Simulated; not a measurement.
The numbers below are computed, except where a source is named.
All-electron atom: Te4+ in [Ar] 3d10 4s2 4p5 4d10 5s2 5d1 (not the ground configuration).

Level of theory: scalar-relativistic Kohn-Sham, MS2 meta-GGA, spin-polarised, spherical densities, finite nucleus; open shells are filled with parallel spins first (spin-orbit coupling, left out, can overturn this in heavy ions); meta-GGA in the generalised Kohn-Sham scheme; Fermi nuclear charge, rms radius 4.7423 fm (a radial shooting solver on a logarithmic mesh with Libxc functionals).

Energy parts (hartree):
total: -6785.77881
kinetic: 7110.11350
electron-nucleus: -16317.78833
Hartree: 2595.04314
exchange-correlation: -173.14712

Orbitals (lengths in bohr, moments of r in powers of bohr):
1s up: occ. 1; eigenvalue (hartree) -1165.754; <r^4> 2.869e-06
1s down: occ. 1; eigenvalue (hartree) -1165.741; <r^4> 2.869e-06
2s up: occ. 1; eigenvalue (hartree) -180.8603; <r^4> 0.0004913
2s down: occ. 1; eigenvalue (hartree) -180.8552; <r^4> 0.0004911
2p up: occ. 3; eigenvalue (hartree) -162.4023; <r^4> 0.0003556
2p down: occ. 3; eigenvalue (hartree) -162.3907; <r^4> 0.0003556
3s up: occ. 1; eigenvalue (hartree) -37.89361; <r^4> 0.02116
3s down: occ. 1; eigenvalue (hartree) -37.88408; <r^4> 0.02114
3p up: occ. 3; eigenvalue (hartree) -31.85121; <r^4> 0.02239
3p down: occ. 3; eigenvalue (hartree) -31.83841; <r^4> 0.02235
3d up: occ. 5; eigenvalue (hartree) -22.78103; <r^4> 0.01991
3d down: occ. 5; eigenvalue (hartree) -22.76606; <r^4> 0.01987
4s up: occ. 1; eigenvalue (hartree) -8.21822; <r^4> 0.6147
4s down: occ. 1; eigenvalue (hartree) -8.12418; <r^4> 0.6191
4p up: occ. 3; eigenvalue (hartree) -6.32051; <r^4> 0.8377
4p down: occ. 2; eigenvalue (hartree) -6.23849; <r^4> 0.8485
4d up: occ. 5; eigenvalue (hartree) -3.53358; <r^4> 1.703
4d down: occ. 5; eigenvalue (hartree) -3.47898; <r^4> 1.733
5s up: occ. 1; eigenvalue (hartree) -2.14091; <r^4> 19.49
5s down: occ. 1; eigenvalue (hartree) -2.11245; <r^4> 18.80
5d up: occ. 1; eigenvalue (hartree) -1.07428; <r^4> 91.62
5d down: occ. 0; eigenvalue (hartree) -1.02361; <r^4> 90.91

The highest occupied level is 5d up at -29.233 eV. Spin moment in Bohr magnetons: 2.

The run behind this took 0.15 s (wall time) on one thread (processor not recorded).
